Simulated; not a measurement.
`FB[O][InH2]` + `N[CH2][SnH3]` → `FBN[CH2][SnH3]` + `[OH][InH2]`  (ligand exchange at a B–O bond)

Gas-phase electronic energies from the program, PBE0-D4/def2-TZVP geometries. CCSD(T)/CBS is the MP2 limit (def2-TZVPP, def2-QZVPP) plus CCSD(T) − MP2 in def2-TZVPP, frozen cores. DFT in def2-TZVPP. B3LYP here is the variant with VWN-RPA as its local correlation; programs differ in this. def2 core potentials past Kr. For In, Sn outer-core shells are correlated without core-valence functions, which leaves a few kJ/mol of doubt a bond. One conformer a species, not always the lowest.

`FB[O][InH2]`:

Cartesian coordinates in Å:
```
F 0.941 -1.120 0.470
B 0.498 -0.089 1.283
O -0.303 0.791 0.732
In -0.587 0.239 -1.238
H 0.892 -0.106 2.411
H -1.975 -0.733 -1.402
H 0.534 1.018 -2.255
```

`N[CH2][SnH3]`:

```xyz
10

N     0.440   -0.193    1.525
C     0.819   -0.091    0.124
Sn   -0.927    0.374   -1.055
H    -0.183   -0.974    1.680
H     1.252   -0.340    2.113
H     1.505    0.751    0.000
H     1.313   -0.977   -0.298
H    -2.180   -0.699   -0.598
H    -0.607    0.172   -2.724
H    -1.432    1.978   -0.766
```

`FBN[CH2][SnH3]`:

Z-matrix (Å, degrees):
```
C
Sn 1 2.170
N 1 1.446 2 112.5
H 1 1.093 2 108.9 3 123.6
H 1 1.090 2 107.9 3 -120.1
H 2 1.712 1 107.7 3 -53.2
H 2 1.706 1 109.2 3 65.1
H 2 1.709 1 111.2 3 -173.1
B 3 1.391 1 126.6 2 -110.4
H 3 1.007 1 115.4 2 67.7
F 9 1.340 3 119.4 1 -0.8
H 9 1.196 3 121.3 1 179.1
```

`[OH][InH2]`:

Z-matrix (Å, degrees):
```
In
O 1 1.991
H 1 1.715 2 114.8
H 1 1.705 2 111.5 3 -180.0
H 2 0.959 1 113.4 3 0.0
```

| level | ΔE (kcal/mol) | difference from CCSD(T)/CBS |
| --- | --- | --- |
| revPBE-D4 | 4.7 | -2.8 |
| B97M-V | 7.8 | 0.3 |
| PBE0-D4 | 6.0 | -1.5 |
| B3LYP-D4 | 6.0 | -1.5 |
| r2SCAN0-D4 | 7.4 | -0.1 |
| B2PLYP | 6.9 | -0.6 |
| PBE-QIDH | 7.3 | -0.2 |
| revPBE | 5.3 | -2.2 |
| BLYP | 5.4 | -2.1 |
| r2SCAN | 7.1 | -0.4 |
| PBE0 | 6.2 | -1.3 |
| r2SCANh | 7.3 | -0.2 |
| BHLYP | 7.6 | 0.1 |
| CAM-B3LYP | 6.8 | -0.7 |
| RPA@PBE/def2-TZVPP | 8.1 | 0.6 |
| MP2/def2-TZVPP | 7.4 | -0.1 |
| CCSD(T)/CBS | 7.5 | 0 |

Largest T1 diagnostic among the species: 0.017.

In def2-TZVPP, CCSD(T) changes the Hartree–Fock value by −1.7 kcal/mol (the triples alone add −0.2 kcal/mol) and MP2 changes it by −2.2 kcal/mol. From BLYP to BHLYP (50 % exact exchange), in def2-TZVPP and without D4, ΔE moves by +2.2 kcal/mol.

CCSD(T)/CBS has its own doubt, a few kJ/mol and more with outer-core shells, so smaller differences from it don't rank the levels.

Wall times of runs on species here (5 to 12 atoms): revPBE-D4/def2-TZVPP single point (4 runs), 0.91 to 3.7 s each; PBE0-D4/def2-TZVPP single point (4 runs), 0.96 to 6.5 s each; r2SCAN0-D4/def2-TZVPP single point (4 runs), 1.6 to 8.5 s each; B97M-V/def2-TZVPP single point (4 runs), 3 to 19 s each; PBE0-D4/def2-TZVP relaxation (4 runs), 7.5 to 98 s each; PBE0-D4/def2-TZVP vibrational analysis (4 runs), 24 s to 3.5 min each. They ran on 2 to 4 threads of various AMD EPYC and Arm Neoverse processors (where recorded). Some hosts were shared, and the program was a development build.
